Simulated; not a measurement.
Results of a calculation; reference values are marked as such.
The helium ion He+, configuration 1s1.

Level of theory: Dirac Kohn-Sham, OLYP, spin-unpolarised, spherical densities, finite nucleus; Gaussian nuclear charge, rms radius 1.6755 fm (a radial shooting solver on a logarithmic mesh with Libxc functionals).

Energy parts (hartree):
| part | energy |
|---|---|
| total | -1.91303 |
| kinetic | 1.89808 |
| electron-nucleus | -3.89503 |
| Hartree | 0.60232 |
| exchange-correlation | -0.51841 |

Orbitals (lengths in bohr, moments of r in powers of bohr; <r^-3> diverges for s and p1/2; r(max) is where P^2 peaks):
| orbital | occ. | eigenvalue (hartree) | r(max) | <r^-3> |
|---|---|---|---|---|
| 1s1/2 | 1 | -1.44379 | 0.5040 | - |

The highest occupied level is 1s1/2 at -39.288 eV. Summed over all electrons, <r^2> = 0.8348 bohr^2, which gives a Langevin (diamagnetic) susceptibility term of -0.661 x 10^-6 cm^3/mol. The density falls to 0.001 e/bohr^3 at r = 2.04 bohr. The electron density at the nucleus is 2.461 e/bohr^3.

Time and hardware: the calculation behind this needed 0.02 s of wall time on one thread (processor not recorded).
